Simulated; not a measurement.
Results of a calculation; reference values are marked as such.
Isoelectronic series with 13 electrons, all held in the configuration [Ne] 3s2 3p1, which need not be the ground one along the series. Code: a radial shooting solver on a logarithmic mesh with Libxc functionals. Model: scalar-relativistic Kohn-Sham, PBE, spin-polarised, spherical densities, finite nucleus; open shells are filled with parallel spins first (spin-orbit coupling, left out, can overturn this in heavy ions); Fermi nuclear charge, rms radius of each element as measured or else 0.836 A^(1/3) + 0.57 fm. Total energies (hartree) and mean radii <r> (bohr) (* marks an orbital that is empty in some or all of the ions):

ion    E (hartree)  3p down*   3p up  3s down   3s up  2p down
Al      -242.69163     3.471   3.402    2.535   2.549   0.6035
Ar5+    -521.21550     1.285   1.280    1.220   1.218   0.3738
V10+    -910.47299    0.8310  0.8292   0.8252  0.8238   0.2710
Ni15+  -1411.72907    0.6178  0.6169   0.6256  0.6246   0.2124
As20+  -2026.85316    0.4922  0.4917   0.5036  0.5029   0.1744
Sr25+  -2758.22611    0.4090  0.4086   0.4208  0.4203   0.1478
Tc30+  -3608.75845    0.3496  0.3493   0.3608  0.3604   0.1280
Cd35+  -4581.94880    0.3049  0.3047   0.3151  0.3148   0.1128
I40+   -5681.96152    0.2701  0.2700   0.2790  0.2788   0.1006
Ce45+   -6913.7173    0.2422  0.2421   0.2498  0.2496  0.09069
Eu50+   -8282.9931    0.2192  0.2191   0.2256  0.2254  0.08242
Er55+   -9796.6744    0.2000  0.1999   0.2051  0.2050  0.07543
Ta60+  -11462.8792    0.1836  0.1836   0.1874  0.1874  0.06942
Pt65+  -13291.2717    0.1695  0.1695   0.1721  0.1720  0.06419
Bi70+  -15293.3741    0.1572  0.1572   0.1586  0.1585  0.05961
Ra75+  -17482.8295    0.1464  0.1464   0.1465  0.1464  0.05554
Np80+  -19877.4222    0.1368  0.1368   0.1356  0.1356  0.05191
Cf85+  -22497.3313    0.1282  0.1282   0.1257  0.1256  0.04864
Lr90+  -25368.8204    0.1204  0.1204   0.1165  0.1165  0.04568
Hs95+  -28526.4276    0.1134  0.1134   0.1081  0.1081  0.04298

Run times: 20 timed runs behind this took 0.13 to 0.19 s of wall time each (median 0.14 s), on one thread (processor not recorded).
